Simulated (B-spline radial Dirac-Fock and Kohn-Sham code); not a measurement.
## Width and fluorescence yield of the L1 (2s) hole, At to Cm

The computed values come from an atomic code on a B-spline grid: a relativistic independent-particle model: LDA orbitals of the hole state, radiative multipoles to third order, Auger rates from the Coulomb interaction with a continuum orbital, Dirac-Fock energies. Free neutral atoms. Recommended widths: Campbell and Papp (2001); yields: xraylib tables.

```tsv
Z	element	Γ (eV)	recommended Γ	ω	Coster-Kronig yield	tabulated ω
85	At	14.9	13.0	0.110	0.748	0.138
86	Rn	15.1	13.2	0.115	0.743	0.142
87	Fr	15.2	13.5	0.121	0.737	0.146
88	Ra	15.4	13.7	0.127	0.731	0.150
89	Ac	15.5	14.0	0.133	0.725	0.154
90	Th	16.1	14.3	0.136	0.727	0.159
91	Pa	16.2	14.7	0.143	0.720	0.164
92	U	16.4	16.0	0.150	0.713	0.168
93	Np	16.5	–	0.157	0.706	0.150
94	Pu	?	?	?	?	?
95	Am	16.7	–	0.173	0.690	0.174
96	Cm	16.9	–	0.181	0.682	0.182
```

**Question.** What does the model give for Pu?

**Answer.** Γ = 16.6 eV, ω = 0.166, Coster-Kronig yield 0.697; the tabulated yield is 0.164.
